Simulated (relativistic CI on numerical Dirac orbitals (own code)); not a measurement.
**Lr²⁵⁺: q coefficients and field-shift factors**

Calculated at this level of theory: Dirac-Coulomb-Breit CI, separate exchange-only KLI orbitals for each configuration, derivatives by finite differences, unscaled Slater integrals, QED left out (own radial code, finite nucleus).

Configurations in the expansion (outside the closed core [Kr] 4d10 4f14 5s2): 5p6 5d10, 5p6 5d9 5f, 5p6 5d9 6s, 5p5 5d10 5f, 5p6 5d9 6p. Double excitations out of closed p, d and f shells are left out; levels of such configurations are missing from the list, as are those of other unlisted configurations, and high levels can miss mixing partners.

With x = (α/α₀)² − 1 an excitation energy changes as ω = ω₀ + qx; K = 2q/ω₀ is the relative enhancement. Terms are leading LS components, so labels can repeat. The field-shift factor is F = δν/δ⟨r²⟩ for the transition from the lowest level.

Lowest level 5p6 5d10 1S_0.

```tsv
Level	ω₀ (cm⁻¹)	q (cm⁻¹)	K	F (GHz/fm²)
5p6 5d9 5f 3P°_0	1251978	-12960	-0.0207	128
5p6 5d9 5f 3P°_1	1267775	-8453	-0.0133	130
5p6 5d9 5f 3H°_5	1293029	-13380	-0.0207	130
5p6 5d9 5f 3D°_2	1293393	-9092	-0.0141	133
5p6 5d9 6s 3D_3	1299999	-871500	-1.34	4220
5p6 5d9 5f 3F°_3	1309763	-12570	-0.0192	133
5p6 5d9 6s 1D_2	1309950	-863100	-1.32	4180
5p6 5d9 5f 3G°_4	1313980	-12980	-0.0198	132
5p6 5d9 5f 3H°_6	1318346	17380	0.0264	143
5p6 5d9 5f 1D°_2	1324498	15490	0.0234	142
5p6 5d9 5f 3F°_4	1344900	17300	0.0257	144
5p6 5d9 5f 3G°_5	1355022	16820	0.0248	145
5p6 5d9 5f 1F°_3	1361631	16570	0.0243	145
5p6 5d9 5f 3D°_1	1389322	66620	0.0959	153
5p6 5d9 5f 3H°_4	1455035	152900	0.21	167
5p6 5d9 5f 1D°_2	1463936	155700	0.213	171
5p6 5d9 6s 3D_1	1468604	-702000	-0.956	4260
5p6 5d9 6s 3D_2	1475231	-697400	-0.945	4230
5p6 5d9 5f 3D°_2	1485167	178500	0.24	179
5p6 5d9 5f 3G°_3	1493764	155300	0.208	171
5p6 5d9 5f 1H°_5	1500926	184100	0.245	181
5p6 5d9 5f 1F°_3	1517241	179300	0.236	182
5p6 5d9 5f 3G°_4	1520199	184500	0.243	182
```

At this charge energies of transitions that change n are usually good to better than 1 %, and those within a shell (Δn = 0) to a few per cent.
